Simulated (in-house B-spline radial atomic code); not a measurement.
Hs⁺. Computed with a B-spline radial atomic code. Model: all-electron spherical atom, spin shells full or empty, radial basis limit, no spin-orbit coupling, Breit or QED, empty-state partial waves extrapolated as (l+1/2)^-4, RPA, G0W0 and static COHSEX of the highest shell as one setting changes (uncorrelated shells keep exact exchange).

Empty levels are discrete states of a finite basis, so the steps are uneven.

Without the two-electron picture change, core correlation of heavy ions comes too large.

Given: element Hs; charge 1; filled core Rn; hamiltonian one-electron scalar X2C; mean-field start Hartree-Fock; highest l of empty states 9; nuclear rms radius 5.9666 fm; lowest nl shells left uncorrelated 14; highest mean-field shell 7s down; box radius 23.78 bohr.

Shell: 5f 7 7, 6d 5 0, 7s 1 1 (electrons up and down).

| highest empty level kept (hartree) | RPA correlation energy (hartree) | G0W0 level (eV) | G0W0 minus most complete (meV) | COHSEX level (eV) | linearised minus solved G0W0 (meV) |
| --- | --- | --- | --- | --- | --- |
| 1.33 | -0.19926 | -16.689 | 796.4 | -17.485 | 0.1 |
| 2.67 | -0.35668 | -17.009 | 476.9 | -18.011 | 0.2 |
| 4.67 | -0.64284 | -17.204 | 281.3 | -18.342 | 0.2 |
| 8 | -1.0513 | -17.334 | 151.5 | -18.594 | 0.3 |
| 13.33 | -1.2379 | -17.408 | 77.9 | -18.754 | 0.3 |
| 24 | -1.4048 | -17.45 | 35.5 | -18.862 | 0.3 |
| 40 | ? | ? | ? | ? | ? |
| 80 | -1.618 | -17.481 | 4.8 | -18.943 | 0.3 |
| 160 | -1.6486 | -17.484 | 1.1 | -18.956 | 0.3 |
| 333.33 | ? | ? | ? | ? | ? |
| 800 | -1.6582 | -17.485 | 0.1 | -18.96 | 0.3 |
| 2666.7 | -1.6587 | -17.485 | 0 | -18.96 | 0.3 |

Q: What follows for highest empty level kept = 40?

A: RPA correlation energy -1.5152 hartree; G0W0 level -17.466 eV; G0W0 minus most complete 19 meV; COHSEX level -18.906 eV; linearised minus solved G0W0 0.3 meV.

Q: What follows for highest empty level kept = 333.33?

A: RPA correlation energy -1.6568 hartree; G0W0 level -17.485 eV; G0W0 minus most complete 0.2 meV; COHSEX level -18.959 eV; linearised minus solved G0W0 0.3 meV.

Time and hardware: 12 timed runs behind this took 2.4 to 3.7 s of wall time each (median 3.2 s), on one thread of Arm Neoverse N1. The hosts were shared with other jobs, which can slow a run.
